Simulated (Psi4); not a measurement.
Someone meant to run MP2/6-31G (Psi4) on C$_{2}$H$_{3}$S, doublet, at a GFN2-xTB geometry.

Here is a job for Psi4.
```
memory 2 GB

molecule {
0 2
C 
S  1 1.715104
C  1 1.456990 2 69.909403
H  1 1.071979 3 129.369175 2 -118.622624
H  3 1.087052 1 122.079975 4 -13.736604
H  3 1.082597 5 114.127781 1 -153.627267

set {
  basis 6-31g
  reference uhf
}

energy('mp2')
print_variables()
```

The log (banner, timings and long lists left out):

```
Traceback (most recent call last):
  File "psi4", line 375, in <module>

  File "<string>", line 15
SyntaxError: '{' was never closed

!--------------------------------!
!                                !
!  '{' was never closed          !
!                                !
!--------------------------------!
```

### Question
Why isn't this the intended calculation, and what should change?

### Answer
The molecule block isn't closed. The program stops before any SCF cycle: `SyntaxError: '{' was never closed`. Mend: close it with }.
```diff
 H  3 1.082597 5 114.127781 1 -153.627267
+}
```
The mended run converges to -475.04576 Eh.
